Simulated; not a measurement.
Species: C2H2BrF, charge 0, singlet. C2H2BrF (SMILES F/C=C\Br).
B3LYP-D3(BJ)/def2-TZVP minimum from the program:
```xyz
6

F     -2.1820    -0.2564     0.2320
C     -1.5670     0.9293     0.1778
C     -0.2613     1.0654     0.0388
Br     0.9333    -0.3848    -0.1042
H     -2.2479     1.7665     0.2595
H      0.1915     2.0428     0.0000
```

Total energies in cc-pVDZ, 24 correlated electrons, 17 frozen orbitals. Radicals and triplets start from unrestricted determinants; spin-orbit coupling is neglected. Correlated methods leave the cores frozen (noble-gas shells, and filled d and f shells in the p block). No relativity. Spin-orbit terms, left out, reach several kcal/mol for Br and I, and more for heavier atoms.

```
method    program  energy (Eh)  minus CCSDT(Q) (mEh)
--------  -------  -----------  --------------------
HF        unnamed  -2748.69369                611.43
MP2       unnamed  -2749.25627                 48.84
CCSD      unnamed  -2749.28581                 19.31
CCSD(T)   unnamed  -2749.30285                  2.27
CCSDT(Q)  unnamed  -2749.30511                  0.00
```

Rough core times of the program's runs on a shared machine: CCSD(T) under 20 s, CCSDT(Q) 3 min.
